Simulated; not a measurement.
All-electron atom: Md2+ in [Rn] 5f12.5 7p0.5 (fractional occupations, a model configuration). Method: scalar-relativistic Kohn-Sham, PBE, spin-polarised, spherical densities, finite nucleus; open shells are filled with parallel spins first (spin-orbit coupling, left out, can overturn this in heavy ions); Fermi nuclear charge, rms radius 5.89 fm (estimated from 0.836 A^(1/3) + 0.57 fm); computed with a radial shooting solver on a logarithmic mesh with Libxc functionals.

Unscreened Slater integrals over Kohn-Sham orbitals (hartree). They are taken over the spin-up orbitals.

integral,value
"F0(7p,7p)",0.21711
"F2(7p,7p)",0.12034
"F0(7p,5f)",0.28016
"F2(7p,5f)",0.045312
"G2(7p,5f)",0.012172
"G4(7p,5f)",0.010823
"F0(7p,6p)",0.27179
"F2(7p,6p)",0.066571
"G0(7p,6p)",0.012144
"G2(7p,6p)",0.016835
"F0(7p,6s)",0.27747
"G1(7p,6s)",0.022439
"F0(5f,5f)",0.86850
"F2(5f,5f)",0.42814
"F4(5f,5f)",0.27901
"F6(5f,5f)",0.20474
"F0(5f,6p)",0.66484
"F2(5f,6p)",0.28419
"G2(5f,6p)",0.17890
"G4(5f,6p)",0.13247
"F0(5f,6s)",0.78273
"G3(5f,6s)",0.23714
"F0(6p,6p)",0.58105
"F2(6p,6p)",0.31724
"F0(6p,6s)",0.64148
"G1(6p,6s)",0.38738
"F0(6s,6s)",0.73592

Derived for the open shells (J is the average intra-shell exchange parameter used in DFT+U). 5f: F4/F2 = 0.652, F6/F2 = 0.478, J = (286 F2 + 195 F4 + 250 F6)/6435 = 0.03544 hartree. 7p: J = F2/5 = 0.02407 hartree.

The run behind this needed 0.59 s (wall time) on one thread (processor not recorded).
